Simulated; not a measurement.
The input:
Input:
```yaml
crystal:
  periodic: [false, false, false]
  atoms:
    - {symbol: Ge, position_ang: [-0.00000000, -0.00000000, -1.58877700]}
    - {symbol: I, position_ang: [0.00000000, 0.00000000, 0.95926159]}
basis:
  gaussian:
    orbitals: def2-SVP
hamiltonian:
  xc: blyp
magnetization: {spin_polarized: true, initial_magnetization: 1}
```

### Question
What does this run give for the total energy, <S^2>, number of basis functions?

### Answer

```json
{
  "total_energy": "-2374.4539 Eh",
  "<S^2>": "0.752",
  "number_of_basis_functions": "58"
}
```
